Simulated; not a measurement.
Values are calculated unless marked as measured or tabulated.
Neutral einsteinium inside a hard spherical wall (all orbitals vanish at R), configuration held at [Rn] 5f11 7s2 and not refilled when levels cross. Level of theory: scalar-relativistic Kohn-Sham, PBEsol, spin-unpolarised, spherical densities, finite nucleus; Fermi nuclear charge, rms radius 5.85 fm (estimated from 0.836 A^(1/3) + 0.57 fm) (a radial shooting solver on a logarithmic mesh with Libxc functionals). Eigenvalues in eV, with the zero of energy where the potential of the charges vanishes at infinity; a dash marks a level that is unbound or too diffuse for the functional's potential to be trusted. A positive occupied level is held by the wall or, in an anion where self-interaction has pushed it up, behind a barrier. The pressure on the wall is -dE/dV.

R (bohr)  E (hartree)  kinetic (hartree)    e(6s)    e(6p)   e(5f)   e(7s)  e(7p, empty)  e(6d, empty)  pressure (GPa)
free      -33786.6705          41051.816  -58.012  -24.613  -4.588  -4.029        -0.824        -0.656               0
12        -33786.6703          41051.819  -57.992  -24.593  -4.568  -4.013        -0.689        -0.613         0.00357
8         -33786.6583          41051.914  -57.516  -24.124  -4.100  -3.573         0.520        -0.046           0.437
7         -33786.6380          41052.040  -57.030  -23.652  -3.622  -3.031         1.691         0.518            1.52
5         -33786.4238          41053.074  -54.483  -21.257  -1.078   1.039         9.263         3.776            25.0
3.5       -33785.0864          41059.050  -47.019  -14.235   6.917  18.801        36.973        14.630             442
3         -33783.1948          41067.217  -40.099   -7.020  14.773  38.692        64.500        25.613            1520
2.5       -33778.0394          41088.048  -26.188    9.189  30.626  83.362        121.65        49.492            6330
2         -33761.6374          41148.840    7.673   52.306  65.482  195.30        255.66        110.04           34000
1.5       -33695.0958          41377.722   124.93   203.03  158.93  530.03        635.23        301.27          278000

Timing: 10 timed runs behind this took 0.15 to 0.19 s of wall time each (median 0.17 s), on one thread (processor not recorded).
